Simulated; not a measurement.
Basis-set extrapolation for CH₉N₃Si, SMILES `NC(N)(N)[SiH3]` (PBE0-D4/def2-TZVP geometry, frozen core). Multiplicity 1, RHF reference.

```json
{"": "HF", "def2-TZVPP": "-495.459171", "def2-QZVPP": "-495.478403"}
{"": "MP2 correlation", "def2-TZVPP": "-0.950796", "def2-QZVPP": "-1.017401"}
{"": "CCSD(T) correlation", "def2-TZVPP": "-1.036837", "def2-QZVPP": "not run"}
```

Energies in hartree. Use E(X) = E(∞) + A·exp(−7.88·√X) for Hartree–Fock and E(X) = E(∞) + B·X^(−2.97) for correlation, with X = 3 and 4, and add CCSD(T) minus MP2 of the smaller set to the MP2 limit.

Problem. What is the CCSD(T) energy at the basis-set limit?

Solution. HF limit: -495.478403 + (-0.019232) × 0.13774 = -495.48105. MP2 limit: -1.017401 + (-0.066605) × 0.74074 = -1.06674. Higher-order term: -1.036837 − (-0.950796) = -0.08604. Total: -496.63383 hartree, 86.5 kcal/mol below CCSD(T)/def2-TZVPP.

Wall times of runs on this molecule (14 atoms): PBE0-D4/def2-TZVPP single point, 5.5 s; CCSD(T)/def2-TZVPP single point, 3.3 min. They ran on 4 threads of Intel Xeon Platinum 8259CL. The hosts were shared with other jobs. The program was a development build.
